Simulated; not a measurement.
Harmonic frequencies (cm⁻¹) at PBE0-D4/def2-TZVP from the program: 69, 111, 180, 245, 249, 271, 328, 334, 470, 668, 799, 825, 863, 965, 1004, 2453, 3910, 3929.

Each molecule was computed in one conformer, which needn't be the lowest.

Task: Which molecule is it?
A. `B1OCS1`
B. `O[Si](O)(F)[SeH]`
C. `O[PH][InH2]`
D. `[BH2][Al]1[CH2][NH]1`

Result: B.

Wall times of runs on species here: PBE0-D4/def2-TZVP vibrational analysis (4 runs), 90 s to 2.4 min each. They ran on 2 to 4 threads of Arm Neoverse V1. Shared hosts; development build.
